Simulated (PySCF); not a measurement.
Structure with atom numbers: `[CH3:1][C@@H:2]1[GeH2:3][CH2:4][C@@H:5]1[F:6]` (H(Xn): hydrogen on atom n). Ha(Ge3), Ha(C4) are cis to C1 on the ring; Hb(Ge3), Hb(C4) are trans to C1 on the ring.

Geometry: PBE0-D3(BJ)/def2-SVP; GIAO absolute shieldings from PySCF 2.14.0 with density-fitted response routines, gas phase, non-relativistic, averaged over equivalent atoms.

At PBE0/pcSseg-1 (171 basis functions, 23 s wall time on 1 thread of an Arm Neoverse V2, shared host):
```json
{"atoms": "C5", "σ (ppm)": "85.4"}
{"atoms": "C2", "σ (ppm)": "146.4"}
{"atoms": "C4", "σ (ppm)": "162.2"}
{"atoms": "C1", "σ (ppm)": "170.9"}
{"atoms": "Ge3", "σ (ppm)": "1428.4"}
{"atoms": "F6", "σ (ppm)": "376.9"}
{"atoms": "H(C5)", "σ (ppm)": "26.14"}
{"atoms": "Ha(Ge3)", "σ (ppm)": "26.41"}
{"atoms": "Hb(Ge3)", "σ (ppm)": "26.44"}
{"atoms": "H(C2)", "σ (ppm)": "29.27"}
{"atoms": "Ha(C4)", "σ (ppm)": "29.62"}
{"atoms": "Hb(C4)", "σ (ppm)": "29.69"}
{"atoms": "H(C1)", "σ (ppm)": "29.98"}
```

Q: Predict the values at PBE/pcSseg-2 on the same geometry.

A: 
```csv
atoms,σ at PBE/pcSseg-2,change
C5,72.1,-13.3
C2,135.6,-10.8
C4,155.5,-6.7
C1,165.1,-5.8
Ge3,1384.7,-43.7
F6,356.8,-20.1
H(C5),25.72,-0.42
Ha(Ge3),26.21,-0.20
Hb(Ge3),26.18,-0.26
H(C2),28.68,-0.59
Ha(C4),29.58,-0.04
Hb(C4),29.41,-0.28
H(C1),29.95,-0.03
```

The largest change is at Ge3 (germanium bonded to 2 C, 2 H, in a 4-membered ring). Cost: 369 basis functions, 78 s wall time on 1 thread of an Arm Neoverse V2, shared host. The order of the carbon signals is the same at both levels.

Relativistic effects, spin–orbit coupling among them, are left out; they matter for Ge and for the light atoms bonded to it.
